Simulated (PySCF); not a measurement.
[Hf(CH3)3]2+: one run

[Hf(CH3)3]2+ (doublet). PySCF 2.14.0, UKS PBE0, Hf def2-SVP with ECP60, C def2-SVP, H def2-SVP; non-relativistic Hamiltonian with scalar-relativistic core potentials where named; density fitting; no spin-orbit coupling. Purpose: one electron removed, vertical, doublet.

```python
mol = gto.M(atom='''
Hf     0.00000    -0.00000     0.94331
C      1.89094    -0.05231    -0.05491
H      1.80383     0.24382    -1.11537
H      2.60544     0.64065     0.43157
H      2.31248    -1.07497    -0.01997
C     -0.90017     1.66376    -0.05491
H     -1.11307     1.44025    -1.11537
H     -1.85754     1.93605     0.43157
H     -0.22529     2.54015    -0.01997
C     -0.99077    -1.61145    -0.05491
H     -0.69076    -1.68407    -1.11537
H     -0.74790    -2.57670     0.43157
H     -2.08719    -1.46518    -0.01997''',
    basis={'Hf': 'def2-SVP', 'C': 'def2-SVP', 'H': 'def2-SVP'},
    ecp={'Hf': 'def2-SVP'},
    charge=2, spin=1)
mf = dft.UKS(mol, xc='PBE0')
mf.grids.atom_grid = (50, 194)
mf = mf.density_fit()  # fitting sets: Hf def2-universal-JKFIT, C def2-universal-JKFIT, H def2-universal-JKFIT
mf.conv_tol = 1e-08; mf.max_cycle = 55
mf.kernel(dm0)  # dm0: converged density of the relaxed state
```

Run from Python with OMP_NUM_THREADS=2; the lines above give its settings. Where DIIS fails, smearing, a level shift and second-order steps follow.
It took 6.2 s on 2 threads of Arm Neoverse V2 (shared host), from an already converged density.

Problem. Where do the frontier levels lie, over both spins?

Solution. HOMO -18.39 eV, LUMO -16.81 eV. 

Problem. What are the Mulliken charges and spins?

Solution. 
```
atom  charge (e)  spin (e)
 Hf1       1.367     0.280
  C2      -0.465     0.190
  H3       0.222    -0.002
  H4       0.217    -0.001
  H5       0.217     0.004
  C6      -0.465     0.190
  H7       0.223     0.001
  H8       0.215     0.002
  H9       0.218    -0.003
 C10      -0.448     0.328
 H11       0.239     0.006
 H12       0.230     0.002
 H13       0.232     0.002
```

Problem. How does its energy compare with the relaxed singlet of charge +1 in vacuum?

Solution. It lies 14.782 eV higher.

Open shells may have lower solutions than the one found.
